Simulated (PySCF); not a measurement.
Calculation: TPSSh-D3(BJ)/def2-TZVP // r2SCAN-D4/def2-SVP (PySCF 2.14.0). Gas-phase values, no solvent. One relaxed conformer stands for a flexible species; it need not be the lowest. 

Reference species: [Hf(H)4] (neutral, multiplicity 1).

The HOMO comes out as -7.89 eV, the HOMO–LUMO gap is 5.42 eV and the LUMO comes out as -2.47 eV.

Changed species: [Hf(N(CH3)2)2(H)2] (2 of 4 N(CH3)2 replaced by H; the reference has 4 of 4 N(CH3)2 replaced by H).

Q: What does the change do to the HOMO, HOMO–LUMO gap and LUMO?

A: the HOMO rises by 1.98 eV, to -5.91 eV; the HOMO–LUMO gap falls by 0.53 eV, to 4.89 eV; the LUMO increases by 1.45 eV, to -1.02 eV.
